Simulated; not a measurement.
Values are calculated unless marked as measured or tabulated.
All-electron atom: Rf in [Rn] 5f14 6d2 7s2 (the NIST ground configuration).

Level of theory: scalar-relativistic Kohn-Sham, r2SCAN, spin-polarised, spherical densities, finite nucleus; open shells are filled with parallel spins first (spin-orbit coupling, left out, can overturn this in heavy ions); meta-GGA in the generalised Kohn-Sham scheme; Fermi nuclear charge, rms radius 5.95 fm (estimated from 0.836 A^(1/3) + 0.57 fm) (a radial shooting solver on a logarithmic mesh with Libxc functionals).

Energy parts (Ry):
| part | energy |
|---|---|
| total | -76931.2865 |
| kinetic | 96227.6158 |
| electron-nucleus | -200043.0044 |
| Hartree | 28069.2728 |
| exchange-correlation | -1185.1707 |

Orbitals (lengths in bohr, moments of r in powers of bohr; r(90%) holds 90 % of the orbital's charge):
orbital  occ.  eigenvalue (Ry)      <r^2>   <1/r>  r(90%)
1s down     1        -11598.71  0.0001811   156.3  0.0211
1s up       1        -11598.71  0.0001811   156.3  0.0211
2s up       1        -2282.285   0.002659   36.95  0.0741
2s down     1        -2282.282   0.002659   36.95  0.0741
2p up       3        -1798.077   0.002577   28.36  0.0752
2p down     3        -1798.075   0.002577   28.36  0.0752
3s down     1        -599.3772    0.01712   13.41   0.180
3s up       1        -599.3767    0.01712   13.41   0.180
3p down     3        -468.1985    0.01948   11.05   0.194
3p up       3        -468.1980    0.01948   11.06   0.194
3d up       5        -375.3398    0.01647   10.07   0.184
3d down     5        -375.3389    0.01647   10.07   0.184
4s up       1        -164.0196    0.07708   5.873   0.373
4s down     1        -164.0183    0.07708   5.873   0.373
4p up       3        -121.3150    0.09362   4.971   0.414
4p down     3        -121.3141    0.09362   4.971   0.414
4d up       5        -85.74785     0.1011   4.470   0.437
4d down     5        -85.74647     0.1011   4.470   0.437
4f up       7        -50.77950    0.09411   4.122   0.436
4f down     7        -50.77832    0.09410   4.122   0.435
5s up       1        -38.90812     0.3105   2.726   0.742
5s down     1        -38.90396     0.3105   2.726   0.742
5p up       3        -25.14345     0.4049   2.294   0.852
5p down     3        -25.14089     0.4050   2.294   0.852
5d up       5        -12.69386     0.5381   1.939   0.997
5d down     5        -12.69262     0.5380   1.939   0.997
6s up       1         -5.78470      1.473   1.167    1.63
6s down     1         -5.76323      1.460   1.172    1.62
6p up       3         -2.54834      2.429  0.8838    2.13
6p down     3         -2.48598      2.381  0.8933    2.10
5f up       7         -1.31137      1.076   1.406    1.49
5f down     7         -1.29824      1.056   1.412    1.47
7s up       1         -0.47040      11.90  0.3873    4.76
7s down     1         -0.38997      13.23  0.3671    5.06
6d up       2         -0.18671      9.255  0.4784    4.46
6d down     0         -0.08628      10.01  0.4685    4.70

The highest occupied level is 6d up at -2.540 eV. The density falls to 0.001 e/bohr^3 at r = 4.98 bohr. The spin density at the nucleus is 26.62 e/bohr^3 (1s 0.45, 2s -2.40, 3s 1.46, 4s 1.93, 5s 1.22, 6s -51.05, 7s 75.00). The electron density at the nucleus is 1.95e+07 e/bohr^3 (large components only). Spin moment in Bohr magnetons: 2.

Run on one thread of a shared host, so times are rough (Arm Neoverse N1): 0.44 s of CPU time, 0.44 s wall, 12 iterations on 2440 mesh points.
